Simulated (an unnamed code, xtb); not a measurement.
One start relaxed at several levels (xtb for GFN2-xTB, else the unnamed code in def2-TZVP; the unnamed code runs unrestricted): CBr3, start shape: T-shaped.

```xyz
4

C      0.0274    -0.3820     0.3507
Br     0.6693     0.9785     1.7828
Br    -0.6144    -1.7426    -1.0814
Br    -0.0822     1.1460    -1.0519
```
Charge 0, spin multiplicity 2.

Bonds are judged by distance (1.2 times the sum of covalent radii, 1.32 for bridging hydrogen, 1.5 where pieces are held stiffly; atoms across a flat four-ring of two O, N, S or halogen bridges, and doubly bridged s-block atoms, are not joined).

The multiplicity alone is fixed; the levels may sit in different spatial states.

| level | first stationary point | lowering from it (kcal/mol) | final structure | point group | Br–C bonds (Å) | lowest mode (cm⁻¹) | rough cost (core-s, shared machine) |
|---|---|---|---|---|---|---|---|
| GFN2-xTB | minimum | 0.0 | same bonds, pyramidal, angles summing to 349° | C3v | 1.878 to 1.879 | 142 | - |
| PBE0-D3(BJ) | minimum | 0.0 | ___ | C3v | ___ | ___ | 600 |

**Question.** Estimate the withheld PBE0-D3(BJ) entries.

**Answer.** 
- PBE0-D3(BJ), final structure: same bonds, pyramidal, angles summing to 353°
- PBE0-D3(BJ), Br–C bonds (Å): 1.862
- PBE0-D3(BJ), lowest mode (cm⁻¹): 160

The run left the plane of its flat start without a push: numerical noise or an electronic solution of lower symmetry broke it.
GFN2-xTB: This xTB method has no spin polarisation; the multiplicity only sets the occupations.
PBE0-D3(BJ): At the end point <S²> = 0.76.
